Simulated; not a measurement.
Reactions of AlFGeH5N (`[NH2][AlH][GeH2][F]`).

Gas-phase electronic energies from the program, PBE0-D4/def2-TZVP geometries. CCSD(T)/CBS adds triple-zeta CCSD(T) − MP2 to the extrapolated MP2 energy (def2 sets, frozen cores). This one scheme is used for every species, atoms too. DFT in def2-TZVPP. Open shells (•) are unrestricted, without spin–orbit coupling. Spin–orbit coupling would lower the free atoms: a little for Al, F; clearly for Ge. def2 core potentials past Kr. For Ge, I outer-core shells are correlated without core-valence functions, so the limit isn't a true one: a few kJ/mol of doubt a bond, and 10 to 20 or more in all where bonds break to atoms. Scalar relativity is left out up to krypton. One conformer a species, not always the lowest.

```csv
reaction,r2SCAN-D4 (eV),PBE-D4 (eV),ωB97X-V (eV),ωB97M-V (eV),CCSD(T)/CBS(def2) (eV)
`[NH2][AlH][GeH2][F]` → `[F][GeH]` + `[NH2][AlH2]`,1.61,1.47,1.51,1.35,1.47
`[NH2][AlH][GeH2][F]` + NH₃ → `[NH2][AlH][NH2]` + `[F][GeH3]`,-0.59,-0.43,-0.61,-0.63,-0.61
`[NH2][AlH][GeH2][F]` + `C=N` → `C=[N][AlH][NH2]` + `[F][GeH3]`,-0.42,-0.27,-0.41,-0.43,-0.39
`[NH2][AlH][GeH2][F]` + `BO` → `B[O][AlH][NH2]` + `[F][GeH3]`,-1.11,-0.89,-1.12,-1.13,-1.12
`[NH2][AlH][GeH2][F]` + `BS` → `B[S][AlH][NH2]` + `[F][GeH3]`,-0.73,-0.61,-0.74,-0.75,-0.77
`[NH2][AlH][GeH2][F]` → Al• + F• + Ge• + 5 H• + N•,28.19,28.32,28.45,28.17,28.36
`[NH2][AlH][GeH2][F]` + NH₃ → `[NH2][GeH2][F]` + `[NH2][AlH2]`,0.09,0.20,0.02,0.03,0.05
`[NH2][AlH][GeH2][F]` + H₂ → `[F][GeH2][AlH2]` + NH₃,0.96,0.90,0.87,0.91,0.91
`[NH2][AlH][GeH2][F]` + HI → `[F][GeH2][I]` + `[NH2][AlH2]`,-0.57,-0.49,-0.59,-0.59,-0.58
`[NH2][AlH][GeH2][F]` + `OC(F)(F)F` → `[F][GeH2][O]C(F)(F)F` + `[NH2][AlH2]`,-0.11,0.03,-0.19,-0.17,-0.14
```

Largest T1 diagnostic: 0.018, for Al•.

Wall times of runs on species here (2 to 9 atoms): PBE-D4/def2-TZVPP single point (19 runs), 0.1 to 6 s each; B97M-V/def2-TZVPP single point (18 runs), 0.15 to 11 s each; wB97M-V/def2-TZVPP single point (19 runs), 0.15 to 25 s each; PBE0-D4/def2-TZVP vibrational analysis (18 runs), 0.15 s to 2 min each. They ran on 2 to 4 threads of various AMD EPYC, Arm Neoverse and Intel Xeon processors (where recorded). Some hosts were shared, and the program was a development build.
